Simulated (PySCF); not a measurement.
(Me2In-mu-TeMe)2, C₆H₁₈In₂Te₂.
Cartesian coordinates in Å at the PBE0-D3(BJ)/def2-SVP level; atoms count from 1:
```xyz
28
C6H18In2Te2 angstrom
In     0.8610   -1.3414   -1.0522
C      0.5725   -3.4797   -0.8626
C      1.9846   -0.1222   -2.4480
Te    -1.7987   -0.1277   -0.9954
C     -1.4195    1.3472   -2.5368
In    -0.5823    1.3800    1.1920
C     -1.8561    1.1321    2.9260
C      0.2791    3.1237    0.2356
Te     1.6359   -0.4589    1.6110
C      0.4254   -1.9424    2.6279
H      1.5319   -3.9745   -0.6505
H      0.1580   -3.8912   -1.7947
H     -0.1264   -3.6972   -0.0426
H      1.5458   -0.1849   -3.4548
H      1.9854    0.9291   -2.1265
H      3.0256   -0.4743   -2.4959
H     -0.4262    1.7872   -2.3968
H     -2.1919    2.1222   -2.4646
H     -1.4789    0.8467   -3.5108
H     -2.7988    1.6807    2.7835
H     -1.3536    1.5162    3.8265
H     -2.0910    0.0691    3.0781
H     -0.5095    3.7419   -0.2183
H      0.8167    3.7309    0.9788
H      0.9880    2.8217   -0.5486
H      0.2729   -1.6121    3.6624
H      0.9627   -2.8981    2.6094
H     -0.5426   -2.0471    2.1225
```

The closed-shell ground state was solved at several levels (PySCF, density fitting, gas phase). Atoms past krypton carry effective core potentials; spin–orbit coupling is left out.

```json
{"level": "B3LYP/pcSseg-1 (def2-TZVP on In, def2-TZVP on Te)", "basis functions": "392", "HOMO (eV)": "-6.08", "LUMO (eV)": "-1.09", "gap (eV)": "4.99", "dipole (D)": "0.40"}
{"level": "PBE0/pcSseg-1 (def2-TZVP on In, def2-TZVP on Te)", "basis functions": "392", "HOMO (eV)": "-6.29", "LUMO (eV)": "-0.91", "gap (eV)": "5.38", "dipole (D)": "0.42"}
```

(1) What might CAM-B3LYP/def2-SVPD (398 basis functions) give for the same quantities?

(2) Over all these levels, which gives the widest orbital gap and which the narrowest?

(3) How far do the dipole and the HOMO energy spread over the levels?

## Answers

(1) HOMO -7.45 eV, LUMO -0.11 eV, gap 7.34 eV, dipole 0.39 D.

(2) CAM-B3LYP/def2-SVPD (range-separated hybrid) has the widest, 7.34 eV, and B3LYP/pcSseg-1 (def2-TZVP on In, def2-TZVP on Te) (global hybrid, 20 % exact exchange) the narrowest, 4.99 eV. Functional and basis both differ between the two, so the spread mixes both effects.

(3) The dipole runs from 0.39 to 0.42 D (mean 0.40 D) and the HOMO from -7.45 to -6.08 eV.

One conformer stands for the species.

Time and hardware: 3 timed runs behind this (inputs of 28 atoms) took 4.4 to 8 min of wall time each, on 2 threads of Intel Xeon Platinum 8259CL. For example: TDDFT CAM-B3LYP/def2-SVPD, 8 min. The hosts were shared with other jobs, which can slow a run.
